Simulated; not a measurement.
`NC1=C[SiH]1N` → `C/N=C1\N[SiH2]1`  (isomerisation)

Computed with an electronic-structure code on PBE0-D4/def2-TZVP structures; ΔE is electronic, products minus reactants. CCSD(T)/CBS is the MP2 limit (def2-TZVPP, def2-QZVPP) plus CCSD(T) − MP2 in def2-TZVPP, frozen cores. Functionals use def2-TZVPP. B3LYP here is the variant with VWN-RPA as its local correlation; programs differ in this. Each species was taken in one conformer, which may not be the lowest.

```tsv
level	ΔE (kJ/mol)	difference from CCSD(T)/CBS
PBE-D4	94.2	-16.5
r2SCAN-D4	104.5	-6.2
PBE0-D4	107.2	-3.5
B3LYP-D4	99.1	-11.6
ωB97M-V	111.3	0.6
B2PLYP	102.5	-8.2
r2SCAN	104.6	-6.1
PBE0	107.2	-3.5
B3LYP	99.1	-11.6
HF/def2-TZVPP	115.5	4.8
CCSD/def2-TZVPP	107.0	-3.7
HF/def2-QZVPP	116.1	5.4
SCS-MP2/def2-QZVPP	107.6	-3.1
HF/CBS(def2)	116.1	5.4
MP2/CBS(def2)	118.1	7.4
CCSD/CBS(def2)	115.1	4.4
CCSD(T)/CBS	110.7	0
```

Largest T1 diagnostic among the species: 0.014.

In def2-TZVPP, CCSD(T) changes the Hartree–Fock value by −12.8 kJ/mol (the triples alone add −4.3 kJ/mol) and MP2 changes it by −5.4 kJ/mol. From PBE to PBE0 (25 % exact exchange), in def2-TZVPP and without D4, ΔE moves by +12.9 kJ/mol.

CCSD(T)/CBS has its own doubt, a few kJ/mol and more with outer-core shells, so smaller differences from it don't rank the levels.

Wall times of runs on species here (11 atoms): PBE-D4/def2-TZVPP single point (2 runs), 2.2 to 2.5 s each; B3LYP-D4/def2-TZVPP single point (2 runs), 3.9 to 5 s each; MP2/def2-QZVPP single point (2 runs), 19 to 34 s each; CCSD(T)/def2-TZVPP single point (2 runs), 2.1 to 2.4 min each. They ran on 4 threads of Arm Neoverse V1 or Arm Neoverse V2. The hosts were shared, so the times are rough. The program was a development build.
